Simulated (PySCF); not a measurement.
## Polarisability and C₆ of Md⁶⁴⁺ (mendelevium, charge +64)

[Kr] 4d1, 2D determinant. Computed with PySCF 2.14 in an even-tempered Gaussian basis (18 s from 10 bohr⁻², ratio 2.5; 14 p from 14 bohr⁻², ratio 2.5; 8 d from 14 bohr⁻², ratio 2.5; 4 f from 55 bohr⁻², ratio 2.7; 3 g from 82 bohr⁻², ratio 2.7), with scalar relativity by spin-free X2C-1e. Coupled (time-dependent) response in atomic units; α is the mean over directions.

| method | mean α (bohr³) | α xx, yy, zz | C₆ (like pair) | S(−4) |
| --- | --- | --- | --- | --- |
| PBE0 | 0.009073 | 0.008760, 0.008760, 0.009698 | 0.001454 | 2.206e-05 |

S(−4) is the Cauchy moment in α(ω) = α(0) + S(−4) ω² + …

Spin-orbit coupling is absent.

α(iu) at PBE0:

```tsv
u (hartree)	α(iu) (bohr³)
0	0.009073
2.00	0.008985
4.00	0.008735
8.00	0.007874
12.0	0.006803
16.0	0.005767
20.0	0.004877
30.0	0.003337
40.0	0.002461
60.0	0.001584
100	0.0009062
```

A single London oscillator, α(iu) = α/(1 + u²/ω²), gives C₆ = (3/4) ω α². Matching the computed C₆ needs ω = 4 × 0.001454 / (3 × 0.009073²) = 23.6 hartree.

For an ion, C₆ is the dispersion term alone; charge-induced terms of lower order in 1/R come first.

The components differ because the open shell of this determinant is not spherical; for a pure term their mean is the scalar polarisability.

Spin-orbit coupling, absent here, splits the open shell strongly.
